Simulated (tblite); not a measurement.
Species: 1-methyl-1,4-cyclohexadiene, C7H10.
Atom-mapped SMILES: `[CH3:1][C:2]1=[CH:3][CH2:4][CH:5]=[CH:6][CH2:7]1` (hydrogens: H8, H9, H10 on C1; H11 on C3; H12, H13 on C4; H14 on C5; H15 on C6; H16, H17 on C7)

Computed with GFN2-xTB (tblite), gas phase: Langevin dynamics at 600 K from the optimised GFN2-xTB geometry, time step 0.5 fs, friction 0.01 fs⁻¹, 2000 steps. The instantaneous temperature is 2·E(kin)/(3Nk) with all 3N coordinates.

```json
{"t (fs)": "0", "T (K)": "518", "E(pot) above start (eV)": "0.000", "C1–C2 (Å)": "1.499", "C2=C3 (Å)": "1.324", "C3–C4 (Å)": "1.496", "C4–C5 (Å)": "1.495", "C5=C6 (Å)": "1.320", "C1–H8 (Å)": "1.090"}
{"t (fs)": "25", "T (K)": "226", "E(pot) above start (eV)": "1.162", "C1–C2 (Å)": "1.547", "C2=C3 (Å)": "1.271", "C3–C4 (Å)": "1.531", "C4–C5 (Å)": "1.548", "C5=C6 (Å)": "1.415", "C1–H8 (Å)": "1.050"}
{"t (fs)": "50", "T (K)": "573", "E(pot) above start (eV)": "0.705", "C1–C2 (Å)": "1.505", "C2=C3 (Å)": "1.336", "C3–C4 (Å)": "1.475", "C4–C5 (Å)": "1.477", "C5=C6 (Å)": "1.291", "C1–H8 (Å)": "1.111"}
{"t (fs)": "75", "T (K)": "489", "E(pot) above start (eV)": "1.062", "C1–C2 (Å)": "1.563", "C2=C3 (Å)": "1.407", "C3–C4 (Å)": "1.496", "C4–C5 (Å)": "1.449", "C5=C6 (Å)": "1.280", "C1–H8 (Å)": "1.148"}
{"t (fs)": "100", "T (K)": "421", "E(pot) above start (eV)": "0.968", "C1–C2 (Å)": "1.508", "C2=C3 (Å)": "1.263", "C3–C4 (Å)": "1.551", "C4–C5 (Å)": "1.516", "C5=C6 (Å)": "1.325", "C1–H8 (Å)": "1.110"}
{"t (fs)": "125", "T (K)": "526", "E(pot) above start (eV)": "1.190", "C1–C2 (Å)": "1.501", "C2=C3 (Å)": "1.333", "C3–C4 (Å)": "1.490", "C4–C5 (Å)": "1.485", "C5=C6 (Å)": "1.382", "C1–H8 (Å)": "1.078"}
{"t (fs)": "150", "T (K)": "384", "E(pot) above start (eV)": "1.087", "C1–C2 (Å)": "1.536", "C2=C3 (Å)": "1.391", "C3–C4 (Å)": "1.513", "C4–C5 (Å)": "1.451", "C5=C6 (Å)": "1.319", "C1–H8 (Å)": "1.112"}
{"t (fs)": "175", "T (K)": "489", "E(pot) above start (eV)": "1.126", "C1–C2 (Å)": "1.489", "C2=C3 (Å)": "1.335", "C3–C4 (Å)": "1.572", "C4–C5 (Å)": "1.448", "C5=C6 (Å)": "1.302", "C1–H8 (Å)": "1.131"}
{"t (fs)": "200", "T (K)": "587", "E(pot) above start (eV)": "1.068", "C1–C2 (Å)": "1.491", "C2=C3 (Å)": "1.288", "C3–C4 (Å)": "1.522", "C4–C5 (Å)": "1.457", "C5=C6 (Å)": "1.326", "C1–H8 (Å)": "1.145"}
{"t (fs)": "225", "T (K)": "539", "E(pot) above start (eV)": "1.353", "C1–C2 (Å)": "1.491", "C2=C3 (Å)": "1.371", "C3–C4 (Å)": "1.483", "C4–C5 (Å)": "1.514", "C5=C6 (Å)": "1.333", "C1–H8 (Å)": "1.055"}
{"t (fs)": "250", "T (K)": "671", "E(pot) above start (eV)": "1.198", "C1–C2 (Å)": "1.515", "C2=C3 (Å)": "1.416", "C3–C4 (Å)": "1.493", "C4–C5 (Å)": "1.551", "C5=C6 (Å)": "1.323", "C1–H8 (Å)": "1.071"}
{"t (fs)": "275", "T (K)": "605", "E(pot) above start (eV)": "1.293", "C1–C2 (Å)": "1.557", "C2=C3 (Å)": "1.291", "C3–C4 (Å)": "1.553", "C4–C5 (Å)": "1.483", "C5=C6 (Å)": "1.336", "C1–H8 (Å)": "1.156"}
{"t (fs)": "300", "T (K)": "807", "E(pot) above start (eV)": "1.057", "C1–C2 (Å)": "1.561", "C2=C3 (Å)": "1.314", "C3–C4 (Å)": "1.518", "C4–C5 (Å)": "1.482", "C5=C6 (Å)": "1.339", "C1–H8 (Å)": "1.128"}
{"t (fs)": "325", "T (K)": "757", "E(pot) above start (eV)": "1.070", "C1–C2 (Å)": "1.507", "C2=C3 (Å)": "1.337", "C3–C4 (Å)": "1.496", "C4–C5 (Å)": "1.566", "C5=C6 (Å)": "1.291", "C1–H8 (Å)": "1.094"}
{"t (fs)": "350", "T (K)": "620", "E(pot) above start (eV)": "1.326", "C1–C2 (Å)": "1.463", "C2=C3 (Å)": "1.360", "C3–C4 (Å)": "1.508", "C4–C5 (Å)": "1.554", "C5=C6 (Å)": "1.295", "C1–H8 (Å)": "1.062"}
{"t (fs)": "375", "T (K)": "679", "E(pot) above start (eV)": "1.243", "C1–C2 (Å)": "1.519", "C2=C3 (Å)": "1.315", "C3–C4 (Å)": "1.516", "C4–C5 (Å)": "1.449", "C5=C6 (Å)": "1.369", "C1–H8 (Å)": "1.111"}
{"t (fs)": "400", "T (K)": "338", "E(pot) above start (eV)": "1.511", "C1–C2 (Å)": "1.546", "C2=C3 (Å)": "1.311", "C3–C4 (Å)": "1.542", "C4–C5 (Å)": "1.459", "C5=C6 (Å)": "1.360", "C1–H8 (Å)": "1.125"}
{"t (fs)": "425", "T (K)": "509", "E(pot) above start (eV)": "0.815", "C1–C2 (Å)": "1.506", "C2=C3 (Å)": "1.322", "C3–C4 (Å)": "1.520", "C4–C5 (Å)": "1.534", "C5=C6 (Å)": "1.289", "C1–H8 (Å)": "1.067"}
{"t (fs)": "450", "T (K)": "452", "E(pot) above start (eV)": "1.211", "C1–C2 (Å)": "1.578", "C2=C3 (Å)": "1.319", "C3–C4 (Å)": "1.524", "C4–C5 (Å)": "1.498", "C5=C6 (Å)": "1.288", "C1–H8 (Å)": "1.061"}
{"t (fs)": "475", "T (K)": "483", "E(pot) above start (eV)": "1.176", "C1–C2 (Å)": "1.584", "C2=C3 (Å)": "1.310", "C3–C4 (Å)": "1.455", "C4–C5 (Å)": "1.468", "C5=C6 (Å)": "1.364", "C1–H8 (Å)": "1.106"}
{"t (fs)": "500", "T (K)": "674", "E(pot) above start (eV)": "0.941", "C1–C2 (Å)": "1.592", "C2=C3 (Å)": "1.297", "C3–C4 (Å)": "1.502", "C4–C5 (Å)": "1.522", "C5=C6 (Å)": "1.299", "C1–H8 (Å)": "1.070"}
{"t (fs)": "525", "T (K)": "578", "E(pot) above start (eV)": "1.235", "C1–C2 (Å)": "1.411", "C2=C3 (Å)": "1.327", "C3–C4 (Å)": "1.564", "C4–C5 (Å)": "1.507", "C5=C6 (Å)": "1.328", "C1–H8 (Å)": "1.078"}
{"t (fs)": "550", "T (K)": "660", "E(pot) above start (eV)": "1.688", "C1–C2 (Å)": "1.431", "C2=C3 (Å)": "1.355", "C3–C4 (Å)": "1.586", "C4–C5 (Å)": "1.531", "C5=C6 (Å)": "1.382", "C1–H8 (Å)": "1.118"}
{"t (fs)": "575", "T (K)": "525", "E(pot) above start (eV)": "1.676", "C1–C2 (Å)": "1.521", "C2=C3 (Å)": "1.283", "C3–C4 (Å)": "1.559", "C4–C5 (Å)": "1.481", "C5=C6 (Å)": "1.302", "C1–H8 (Å)": "1.096"}
{"t (fs)": "600", "T (K)": "824", "E(pot) above start (eV)": "1.230", "C1–C2 (Å)": "1.516", "C2=C3 (Å)": "1.368", "C3–C4 (Å)": "1.453", "C4–C5 (Å)": "1.516", "C5=C6 (Å)": "1.300", "C1–H8 (Å)": "1.154"}
{"t (fs)": "625", "T (K)": "631", "E(pot) above start (eV)": "1.069", "C1–C2 (Å)": "1.496", "C2=C3 (Å)": "1.352", "C3–C4 (Å)": "1.469", "C4–C5 (Å)": "1.539", "C5=C6 (Å)": "1.384", "C1–H8 (Å)": "1.082"}
{"t (fs)": "650", "T (K)": "532", "E(pot) above start (eV)": "1.297", "C1–C2 (Å)": "1.582", "C2=C3 (Å)": "1.300", "C3–C4 (Å)": "1.549", "C4–C5 (Å)": "1.491", "C5=C6 (Å)": "1.348", "C1–H8 (Å)": "1.038"}
{"t (fs)": "675", "T (K)": "525", "E(pot) above start (eV)": "1.080", "C1–C2 (Å)": "1.531", "C2=C3 (Å)": "1.319", "C3–C4 (Å)": "1.465", "C4–C5 (Å)": "1.487", "C5=C6 (Å)": "1.301", "C1–H8 (Å)": "1.064"}
{"t (fs)": "700", "T (K)": "546", "E(pot) above start (eV)": "0.924", "C1–C2 (Å)": "1.532", "C2=C3 (Å)": "1.362", "C3–C4 (Å)": "1.485", "C4–C5 (Å)": "1.587", "C5=C6 (Å)": "1.322", "C1–H8 (Å)": "1.125"}
{"t (fs)": "725", "T (K)": "453", "E(pot) above start (eV)": "1.186", "C1–C2 (Å)": "1.439", "C2=C3 (Å)": "1.325", "C3–C4 (Å)": "1.493", "C4–C5 (Å)": "1.521", "C5=C6 (Å)": "1.363", "C1–H8 (Å)": "1.086"}
{"t (fs)": "750", "T (K)": "450", "E(pot) above start (eV)": "1.423", "C1–C2 (Å)": "1.456", "C2=C3 (Å)": "1.297", "C3–C4 (Å)": "1.510", "C4–C5 (Å)": "1.510", "C5=C6 (Å)": "1.386", "C1–H8 (Å)": "1.086"}
{"t (fs)": "775", "T (K)": "678", "E(pot) above start (eV)": "0.849", "C1–C2 (Å)": "1.474", "C2=C3 (Å)": "1.362", "C3–C4 (Å)": "1.566", "C4–C5 (Å)": "1.583", "C5=C6 (Å)": "1.316", "C1–H8 (Å)": "1.093"}
{"t (fs)": "800", "T (K)": "591", "E(pot) above start (eV)": "1.239", "C1–C2 (Å)": "1.571", "C2=C3 (Å)": "1.361", "C3–C4 (Å)": "1.429", "C4–C5 (Å)": "1.575", "C5=C6 (Å)": "1.293", "C1–H8 (Å)": "1.095"}
{"t (fs)": "825", "T (K)": "685", "E(pot) above start (eV)": "1.052", "C1–C2 (Å)": "1.595", "C2=C3 (Å)": "1.313", "C3–C4 (Å)": "1.490", "C4–C5 (Å)": "1.473", "C5=C6 (Å)": "1.365", "C1–H8 (Å)": "1.055"}
{"t (fs)": "850", "T (K)": "559", "E(pot) above start (eV)": "1.447", "C1–C2 (Å)": "1.577", "C2=C3 (Å)": "1.344", "C3–C4 (Å)": "1.545", "C4–C5 (Å)": "1.542", "C5=C6 (Å)": "1.369", "C1–H8 (Å)": "1.060"}
{"t (fs)": "875", "T (K)": "500", "E(pot) above start (eV)": "1.584", "C1–C2 (Å)": "1.537", "C2=C3 (Å)": "1.336", "C3–C4 (Å)": "1.453", "C4–C5 (Å)": "1.571", "C5=C6 (Å)": "1.266", "C1–H8 (Å)": "1.136"}
{"t (fs)": "900", "T (K)": "636", "E(pot) above start (eV)": "1.225", "C1–C2 (Å)": "1.507", "C2=C3 (Å)": "1.337", "C3–C4 (Å)": "1.489", "C4–C5 (Å)": "1.544", "C5=C6 (Å)": "1.315", "C1–H8 (Å)": "1.119"}
{"t (fs)": "925", "T (K)": "602", "E(pot) above start (eV)": "0.924", "C1–C2 (Å)": "1.515", "C2=C3 (Å)": "1.329", "C3–C4 (Å)": "1.570", "C4–C5 (Å)": "1.462", "C5=C6 (Å)": "1.354", "C1–H8 (Å)": "1.090"}
{"t (fs)": "950", "T (K)": "408", "E(pot) above start (eV)": "0.940", "C1–C2 (Å)": "1.533", "C2=C3 (Å)": "1.321", "C3–C4 (Å)": "1.502", "C4–C5 (Å)": "1.456", "C5=C6 (Å)": "1.304", "C1–H8 (Å)": "1.054"}
{"t (fs)": "975", "T (K)": "561", "E(pot) above start (eV)": "0.999", "C1–C2 (Å)": "1.578", "C2=C3 (Å)": "1.407", "C3–C4 (Å)": "1.423", "C4–C5 (Å)": "1.580", "C5=C6 (Å)": "1.339", "C1–H8 (Å)": "1.134"}
{"t (fs)": "1000", "T (K)": "627", "E(pot) above start (eV)": "1.144", "C1–C2 (Å)": "1.562", "C2=C3 (Å)": "1.339", "C3–C4 (Å)": "1.437", "C4–C5 (Å)": "1.563", "C5=C6 (Å)": "1.325", "C1–H8 (Å)": "1.139"}
```

Question: From 500 fs on, how do temperature and potential energy compare with equipartition?

Answer: The mean temperature of these 21 frames is 583 K against the target 600 K, and the mean potential energy 1.20 eV against 45 × kT/2 = 1.16 eV for 45 classical harmonic modes. For 17 atoms in a canonical ensemble the temperature itself scatters by T·√(2/(3N)) = 119 K; here its standard deviation is 93 K. The whole run lasts only 10 friction times of 100 fs, so these averages carry a wide statistical error.

Question: What are the kinetic and total energies of the listed frame with the highest potential energy?

Answer: The one at 550 fs, 1.688 eV above the start. Its kinetic energy is 3NkT/2 = 1.450 eV at 660 K, so the sum is 3.14 eV; over the listed frames the sum runs from 1.14 to 3.14 eV, since the thermostat adds and removes energy.

Question: How much do the listed bonds fluctuate from 500 fs on?

Answer: 
```json
{"bond": "C1–C2", "at the start (Å)": "1.499", "mean (Å)": "1.522", "standard deviation (Å)": "0.053"}
{"bond": "C2=C3", "at the start (Å)": "1.324", "mean (Å)": "1.335", "standard deviation (Å)": "0.029"}
{"bond": "C3–C4", "at the start (Å)": "1.496", "mean (Å)": "1.502", "standard deviation (Å)": "0.049"}
{"bond": "C4–C5", "at the start (Å)": "1.495", "mean (Å)": "1.526", "standard deviation (Å)": "0.040"}
{"bond": "C5=C6", "at the start (Å)": "1.320", "mean (Å)": "1.331", "standard deviation (Å)": "0.034"}
{"bond": "C1–H8", "at the start (Å)": "1.090", "mean (Å)": "1.094", "standard deviation (Å)": "0.031"}
```

The motion is classical and holds no zero-point motion.

What follows is the cost of the whole dynamics run. The run took 10 s on Arm Neoverse V1, one thread, no GPU, shared host, and the process peaked at 0.18 GiB of memory.
